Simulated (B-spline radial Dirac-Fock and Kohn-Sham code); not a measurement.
## Th⁺: scattering cross sections and density moments

System: Th⁺, configuration [Rn] 6d1 7s2.

Input file task.json (cfg lists n, l and occupation; rrms is the nuclear radius in fm):

```json
{"items": [{
  "Z": 90,
  "q": 1,
  "cfg": [[1, 0, 2], [2, 0, 2], [2, 1, 6], [3, 0, 2], [3, 1, 6], [3, 2, 10], [4, 0, 2], [4, 1, 6], [4, 2, 10], [4, 3, 14], [5, 0, 2], [5, 1, 6], [5, 2, 10], [6, 0, 2], [6, 1, 6], [6, 2, 1], [7, 0, 2]],
  "A": 232,
  "rrms": 5.7848,
  "do": ["scatter"],
  "s": [0.0, 0.05, 0.1, 0.15, 0.2, 0.25, 0.3, 0.35, 0.4, 0.45, 0.5, 0.6, 0.7, 0.8, 0.9, 1.0, 1.1, 1.2, 1.4, 1.6, 1.8, 2.0, 2.5, 3.0, 3.5, 4.0, 5.0, 6.0],
  "pz": [0, 0.1, 0.2, 0.3, 0.4, 0.5, 0.6, 0.8, 1.0, 1.2, 1.4, 1.6, 1.8, 2.0, 2.5, 3.0, 4.0, 5.0, 7.0, 10.0, 15.0, 20.0, 30.0, 40.0, 60.0, 100.0],
  "hv_scatter": [2000, 5000, 8047.8, 10000, 17479.3, 30000, 100000, 1000000]
}]}
```

Run with: `python xray_run.py task.json out`

Calculated with a radial atomic solver, using relativistic Hartree-Fock (Dirac-Fock) wave functions, averaged over the configuration.

```
Sum of ⟨r⟩                          : 55.06 bohr
Sum of ⟨r²⟩                         : 92.06 bohr²
Sum of ⟨1/r⟩                        : 755.72 per bohr
Langevin diamagnetic susceptibility : -72.9 × 10⁻⁶ cm³/mol
Lamb shielding (α²/3)Σ⟨1/r⟩         : 13410 ppm
```

Coherent scattering is the Thomson cross section weighted by f₀², without anomalous dispersion; incoherent scattering is Klein-Nishina weighted by S. The Lamb formula is the non-relativistic shielding expression. Electron correlation is left out.

| hν (keV) | coherent (b) | incoherent (b) | incoherent per electron (b) |
| --- | --- | --- | --- |
| 2 | 4577 | 3.717 | 0.0418 |
| 5 | 3318 | 9.622 | 0.108 |
| 8.0478 | 2463 | 14.16 | 0.159 |
| 10 | 2070 | 16.60 | 0.187 |
| 17.4793 | 1182 | 23.50 | 0.264 |
| 30 | 592.6 | 29.87 | 0.336 |
| 100 | 93.79 | 36.47 | 0.410 |
| 1000 | 1.366 | 18.58 | 0.209 |

Incoherent scattering overtakes coherent scattering between 100 and 1000 keV.
